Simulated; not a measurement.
The gradient vanishes at this geometry of MoO3.

```xyz
4

Mo     0.0000     0.0000     0.4408
O      1.6130     0.0000    -0.1469
O     -0.8065     1.3969    -0.1469
O     -0.8065    -1.3969    -0.1469
```
Charge 0, spin multiplicity 1.

Minimum or saddle, according to PBE/def2-TZVP with def2 ECPs, restricted?

Minimum. Harmonic wavenumbers (cm⁻¹): 266, 334, 334, 943, 943, 979.
